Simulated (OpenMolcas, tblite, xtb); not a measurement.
## CH2BNS (BH2(NCS)): methods side by side

CH2BNS: 6 atoms, total charge 0, spin state singlet. As SMILES, `[H]B([H])N=C=S`. The coordinates come from a GFN2-xTB relaxation.

Quantity: the dipole moment, in D. The values are calculated.

| level | kind | program | value (D) | CPU time |
| --- | --- | --- | --- | --- |
| GFN2-xTB | semi-empirical | tblite | 1.37 | — |
| GFN0-xTB | semi-empirical | xtb | 1.52 | — |
| HF/ANO-RCC-MB (DKH2) | Hartree–Fock | OpenMolcas | 1.29 | 2.2 s |
| HF/3-21G | Hartree–Fock | OpenMolcas | 1.77 | 2.3 s |
| HF/def2-SVP | Hartree–Fock | OpenMolcas | 1.14 | 4.6 s |
| HF/6-311+G** | Hartree–Fock | OpenMolcas | 1.37 | 16 s |
| B3LYP/6-31G* (spherical functions) | global hybrid | OpenMolcas | 0.75 | 18 s |
| B3LYP/6-31G* (Cartesian functions) | global hybrid | OpenMolcas | 0.75 | 18 s |

The values span 0.75 to 1.77 D. Magnitudes only: a small dipole may point the other way at some levels. Sets without polarisation functions give poor dipoles. Times are those of the runs behind each value, whatever else they computed, on shared processors of several kinds: orders of magnitude only.

Hardware used for the timed runs behind this: one thread of Arm Neoverse V1 or Arm Neoverse V2. The hosts were shared with other jobs.
